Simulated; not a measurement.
## Competing steps

Reactants: CH₃BClFO ([CH3][O][B]([F])[Cl]) (brackets give SMILES or just the links). Saddle points were found for several chosen steps; others may exist. Gas-phase electronic energies, without zero-point energy, by CCSD(T) at an estimated basis limit (MP2 extrapolated from triple and quadruple zeta, plus CCSD(T) − MP2 in triple zeta); the program, def2-TZVPP and QZVPP, frozen cores, on PBE0-D4/def2-TZVP structures. Extrapolation: Hartree–Fock as exp(−7.88 √X), correlation as X^−2.97. No counterpoise correction.

**Question.** Rank the steps by the energy of their saddle points, lowest first, and give each saddle's height above the lowest. (To be estimated.)
A. ring closure by C–H transfer, to CH₂BFO ([F][B]1[CH2][O]1) + HCl (breaks or loosens B–Cl, C–H; forms B–C, Cl–H)
B. ring closure by C–H transfer, to CH₂BClO ([Cl][B]1[CH2][O]1) + HF (breaks or loosens B–F, C–H; forms B–C, F–H)

**Answer.** The calculation gives: A (0.0 kJ/mol), B (38.4 kJ/mol). Heights count from the lowest.

The lowest of these saddles lies at 351.4 kJ/mol relative to the reactant.

**Question.** Does the lowest of these saddles lead to the lowest end structure (the products still in contact)? (Judge from chemistry; the calculation decides.)

**Answer.** Computed: Yes. Relative to the reactant, the ends lie at 259.5 (CH₂BFO ([F][B]1[CH2][O]1) + HCl); 296.3 (CH₂BClO ([Cl][B]1[CH2][O]1) + HF) kJ/mol.

No T1 diagnostic of these runs exceeds 0.013.

For scale, one of the runs: CCSD(T)/def2-TZVPP, 208 basis functions, launched by `dft run in.yaml --threads 4 --pin off --events-out ev --progress --plain --max-ram 9574MiB`. Time: 86 s of wall clock on 4 CPU threads of an Intel Xeon; the host was shared. Peak host memory: 3 GiB.
